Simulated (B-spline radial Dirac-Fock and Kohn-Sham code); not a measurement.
# What relativity does to the binding energies of Bh⁶³⁺

System: bohrium as Bh⁶³⁺, configuration 1s2 2s2 2p6 3s2 3p6 3d10 4s2 4p6 4d8 (predicted ground configuration).

Both columns are ΔSCF binding energies of the configuration average from a radial finite-basis atomic code: non-relativistic Hartree-Fock with a point nucleus, and Dirac-Fock with a finite nucleus and the Coulomb interaction alone, averaged over the two j levels with weights 2j+1.

| shell | Hartree-Fock (eV) | Dirac-Fock (eV) | shift (eV) | shift (%) |
| --- | --- | --- | --- | --- |
| 1s | 141795.0 | 173802.6 | +32007.61 | +22.57 |
| 2s | 28484.3 | 37652.8 | +9168.44 | +32.19 |
| 2p | 27771.1 | 31023.2 | +3252.08 | +11.71 |
| 3s | 10121.7 | 12636.2 | +2514.46 | +24.84 |
| 3p | 9775.3 | 10786.6 | +1011.33 | +10.35 |
| 4s | 4872.8 | 5752.8 | +879.94 | +18.06 |
| 4p | 4702.8 | 5076.6 | +373.80 | +7.95 |
| 4d | 4404.4 | 4447.7 | +43.30 | +0.98 |

Relativity binds 1s, 2s, 2p, 3s, 3p, 4s, 4p, 4d more strongly, among those listed most of all 2s in relative terms.

Values without a named source are computed, but for edge energies of neutral atoms, which are taken from tables.
